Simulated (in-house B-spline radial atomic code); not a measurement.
Successive ionisation energies of thorium; each step leads to the configuration of the next row (after the last: bare). Dirac energy differences include first-order Breit, QED and recoil terms. NIST's values go from ground level to ground level; the uncertainty of those that are theory runs from under 0.1 % in few-electron ions to several per cent in heavy many-electron ones. Computed with an all-electron radial atomic-structure program (B-spline basis): Dirac-Hartree-Fock, jj configuration that fills j = l - 1/2 first, finite nuclei.

A number in brackets counts the electrons of a j subshell.

```json
{"ion": "Th85+", "configuration": "[He] 2s2 2p1/2(1)", "ionisation energy (eV)": "29968.6", "tabulated value (eV)": "29970", "tabulated kind": "tabulated theory", "computed minus tabulated (eV)": "-1", "highest orbital": "2p1/2", "largest mean radius (bohr)": "0.056581"}
{"ion": "Th86+", "configuration": "[He] 2s2", "ionisation energy (eV)": "30675.7", "tabulated value (eV)": "30680", "tabulated kind": "tabulated theory", "computed minus tabulated (eV)": "-4", "highest orbital": "2s1/2", "largest mean radius (bohr)": "0.056341"}
{"ion": "Th87+", "configuration": "[He] 2s1", "ionisation energy (eV)": "31122.0", "tabulated value (eV)": "31122.8", "tabulated kind": "tabulated theory", "computed minus tabulated (eV)": "-1", "highest orbital": "2s1/2", "largest mean radius (bohr)": "0.056127"}
{"ion": "Th88+", "configuration": "1s2", "ionisation energy (eV)": "123083.2", "tabulated value (eV)": "123091", "tabulated kind": "tabulated theory", "computed minus tabulated (eV)": "-8", "highest orbital": "1s1/2", "largest mean radius (bohr)": "0.014032"}
{"ion": "Th89+", "configuration": "1s1", "ionisation energy (eV)": "125249.1", "tabulated value (eV)": "125250.3", "tabulated kind": "tabulated theory", "computed minus tabulated (eV)": "-1", "highest orbital": "1s1/2", "largest mean radius (bohr)": "0.013956"}
```

**Question.** Where is the largest jump?

**Answer.** From Th87+ to Th88+, by a factor of 3.95 (31122 to 123080 eV); the highest orbital goes from 2s1/2 to 1s1/2.

Cost: 5 timed runs behind this needed 0.12 to 0.31 s of wall time each (median 0.17 s), on one thread (processor not recorded).
